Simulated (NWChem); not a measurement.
```
              SMILES          formula  geometry optimised at
-  -----------------  ---------------  ---------------------
A       [OH][Ge][SH]  GeH2SO, singlet          PBE0/def2-SVP
B  [OH][Al]([F])[SH]          AlH2SOF          PBE0/def2-SVP
C          [SH][PbH]   PbH2S, singlet          PBE0/def2-SVP
D             O[Te]F            HTeOF          PBE0/def2-SVP
```

**Question.** Rank by static isotropic polarisability, lowest first, as NWChem gives it at PBE0/def2-SVPD; def2 core potentials past Kr. Flexible species stand in one conformer each, which need not be the lowest.

**Answer.** D (44.3 bohr³), B (47.8 bohr³), A (60.4 bohr³), C (73.0 bohr³)
